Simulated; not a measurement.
Reactions of CH$_{6}$F$_{2}$SiSn (`F[SiH2][CH](F)[SnH3]`).

Computed with an electronic-structure code on PBE0-D4/def2-TZVP structures; ΔE is electronic, products minus reactants. CCSD(T)/CBS adds triple-zeta CCSD(T) − MP2 to the extrapolated MP2 energy (def2 sets, frozen cores). This one scheme is used for every species. Functionals use def2-TZVPP. def2 core potentials past Kr. For Ge, I, Sn, Te outer-core shells are correlated without core-valence functions, which leaves a few kJ/mol of doubt a bond. Scalar relativity is left out up to krypton. One conformer a species, not always the lowest.

```tsv
reaction	B2PLYP (kJ/mol)
`F[SiH2][CH](F)[SnH3]` + HI → `[SnH3][I]` + `FC[SiH2]F`	-141
`F[SiH2][CH](F)[SnH3]` + `CO[SiH2]N` → `CO[SiH2]N[SiH2]F` + `F[CH2][SnH3]`	-87
`F[SiH2][CH](F)[SnH3]` + HCl → `[Cl][SnH3]` + `FC[SiH2]F`	-122
`F[SiH2][CH](F)[SnH3]` + `C[NH][GeH3]` → `C[N]([GeH3])[SiH2]F` + `F[CH2][SnH3]`	-93
`F[SiH2][CH](F)[SnH3]` + H₂Te → `F[SiH2][TeH]` + `F[CH2][SnH3]`	-68
`F[SiH2][CH](F)[SnH3]` + `O[SiH2][SiH3]` → `[SiH3][SiH2][O][SnH3]` + `FC[SiH2]F`	-67
`F[SiH2][CH](F)[SnH3]` + `N=CS` → `N=C[S][SnH3]` + `FC[SiH2]F`	-84
`F[SiH2][CH](F)[SnH3]` + `CCO[SiH3]` → `CC[O][SnH3]` + `F[SiH2]C(F)[SiH3]`	60
`F[SiH2][CH](F)[SnH3]` + `BN[SiH3]` → `BN([SiH3])[SiH2]F` + `F[CH2][SnH3]`	-66
`F[SiH2][CH](F)[SnH3]` + `N[SiH](O)F` → `N[SiH](F)[O][SnH3]` + `FC[SiH2]F`	-67
```

Problem. Give the CCSD(T)/CBS values in the same order. (An estimate is asked.)

Solution. The calculation gave: -140, -84, -114, -92, -68, -63, -82, 59, -67, -65 kJ/mol.

Largest T1 diagnostic: 0.015, for `N=C[S][SnH3]`.

Wall-clock times of runs on species here (2 to 14 atoms): PBE0-D4/def2-TZVPP single point (24 runs), 0.2 to 11 s each on 2 to 4 threads, plus one NVIDIA H100 GPU for 2 of the runs; PBE0-D4/def2-TZVP vibrational analysis (15 runs), 1.5 s to 2.9 min each on 2 to 4 threads, plus one NVIDIA H100 GPU for one of the runs. They ran on various AMD EPYC, Arm Neoverse and Intel Xeon processors (where recorded). Some hosts and some GPUs were shared, and the program was a development build.
